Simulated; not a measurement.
C2H8O2Si can be A, `COC[SiH2]O`, or B, `OC(O)C[SiH3]`.

Gas-phase electronic energies from the program, PBE0-D4/def2-TZVP geometries. CBS: MP2 limit from def2 TZ/QZ plus the TZ coupled-cluster correction, frozen cores. Functionals use def2-TZVPP. B3LYP here is the variant with VWN-RPA as its local correlation; programs differ in this. One conformer a species, not always the lowest.

Problem. Which is lower in electronic energy at CCSD(T)/CBS, and by how much? (An estimate is asked.)

Solution. The program gave: A, by 14.1 kcal/mol.

Problem. Give E(B) − E(A) in kcal/mol with CCSD(T)/def2-TZVPP, CCSD/def2-TZVPP, ωB97M-V, r2SCAN-D4, HF/def2-TZVPP, CCSD(T)/def2-SVP, B3LYP. (An estimate is asked.)

Solution. Computed: CCSD(T)/def2-TZVPP 13.5, CCSD/def2-TZVPP 14.0, ωB97M-V 13.6, r2SCAN-D4 13.9, HF/def2-TZVPP 16.5, CCSD(T)/def2-SVP 7.3, B3LYP 15.8. None reverses the order clearly.

Problem. Does the order hold for the free energy at 298.15 K (harmonic terms from PBE0-D4)? (An estimate is asked.)

Solution. Computed: Yes: G(B) − G(A) = +14.4 kcal/mol, for one conformer each. Modes under 60 cm⁻¹, often nearly free rotors, make the harmonic entropy too high.

Largest T1 diagnostic: 0.011.

At CCSD(T), def2-SVP lies −6.8 kcal/mol from the extrapolated value and def2-TZVPP −0.6 kcal/mol. Leaving LDA and LC-ωPBE aside and taking each functional with its dispersion term where it has one, the values, not all of them listed here, spread over 3.4 kcal/mol, from PBE0-D4 to BHLYP-D4. LDA lies −2.7 kcal/mol from PBE without D4.

Wall times of runs on species here (13 atoms): LC-wPBE/def2-TZVPP single point (2 runs), 2.6 to 3.2 s each; r2SCAN-D4/def2-TZVPP single point (2 runs), 4.5 to 7 s each; wB97M-V/def2-TZVPP single point (2 runs), 11 to 17 s each; CCSD(T)/def2-TZVPP single point (2 runs), 3.3 to 4.7 min each. They ran on 4 threads of Arm Neoverse V1 or Arm Neoverse V2 (where recorded). Some hosts were shared with other jobs. The program was a development build.
